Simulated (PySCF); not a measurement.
# Spin–spin coupling constants

Bonds: Zn1-C2 1.950 Å, Zn1-C6 1.970 Å, C6-C7 1.527 Å, C6-C8 1.528 Å. C2 carries H3, H4, H5; C6 carries H9; C7 carries H10, H11, H12; C8 carries H13, H14, H15.

Indirect spin–spin couplings were computed at PBE/pcJ-1 (pcSseg-1 on Zn) (without the spin–dipole term) (PySCF 2.14) on a PBE0-D3(BJ)/def2-SVP structure, for the isolated molecule, without vibrational or relativistic corrections. Couplings are averaged over pairs made equivalent by symmetry, fast rotation or ring inversion, so a value needn't be that of the named pair in this geometry, while other rotamers aren't included; one pair stands for each set, and the list holds those of at least 0.8 Hz over up to four bonds.

Isotopes: 13C, 1H.

```
    pair  bonds  J (Hz)
  C2, H3      1   119.8
  C6, C7      1    27.9
  C6, H9      1   117.2
 C7, H10      1       ?
  C2, C6      2    17.5
  H3, H4      2   -12.4
 C6, H10      2       ?
  C7, C8      2    -1.0
  C7, H9      2    -3.9
H10, H11      2   -12.3
  C2, C7      3    -0.9
  C2, H9      3    -1.4
  H3, C6      3       ?
 C7, H13      3       ?
 H9, H10      3       ?
 C2, H10      4     1.2
```

Estimate the withheld couplings, with signs.

## Answers


- 1J(C7,H10) = 119.1 Hz (bond length 1.102 Å)
- 2J(C6,H10) = -2.3 Hz (mean over equivalent pairs that range from -3.6 to -1.1 Hz in this conformer)
- 3J(H3,C6) = -0.9 Hz
- 3J(C7,H13) = 7.1 Hz (mean over equivalent pairs that range from 1.8 to 14.3 Hz in this conformer)
- 3J(H9,H10) = 8.2 Hz (mean over equivalent pairs that range from 3.6 to 16.3 Hz in this conformer)

The PBE/pcJ-1 Zn:pcSseg-1 indirect spin-spin coupling run behind this (15 atoms in its input) took 39 s on one thread of Arm Neoverse V1, with a peak memory of 1 GiB. The host was shared, so the time is rough.
